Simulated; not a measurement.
Fractional charge and spin in the 6p shell of uranium: the spin-up occupation runs from 2 to 3 and the spin-down occupation from 2 to 3; the fullest corner is U2+, [Hg] 5f(up 2, down 2) 6p(up 3, down 3). Method: scalar-relativistic Kohn-Sham, PBE, spin-polarised, spherical densities, point nucleus; computed with a radial shooting solver on a logarithmic mesh with Libxc functionals. Energy (eV) minus the two flat planes that join the four corners (they meet along the diagonal where the two added fractions sum to one electron); zero is where a piecewise linear energy would lie.

down \ up       2    2.25     2.5    2.75       3
2           0.000  -1.054  -1.401  -1.047   0.000
2.25       -1.054  -1.351  -0.950   0.142  -0.988
2.5        -1.401  -0.950   0.189  -0.896  -1.310
2.75       -1.047   0.142  -0.896  -1.265  -0.977
3           0.000  -0.988  -1.310  -0.977   0.000

Corners above the fullest one (they belong to U3+ and the next ion): (up 3, down 2) 39.202 eV, (up 2, down 3) 39.202 eV, (up 2, down 2) 90.018 eV. With half an added electron in each spin the energy lies 0.189 eV from the planes, and with half an added electron in spin up alone -1.401 eV. The planes are only a guide here: the flat-plane condition holds for ground states with one frontier orbital, while this shell lies below other occupied shells, so the corners above the fullest one are inner-hole states and not the ground states of those ions.

Cost: 15 timed runs behind this needed 0.31 to 0.34 s of wall time each (median 0.31 s), on one thread (processor not recorded).
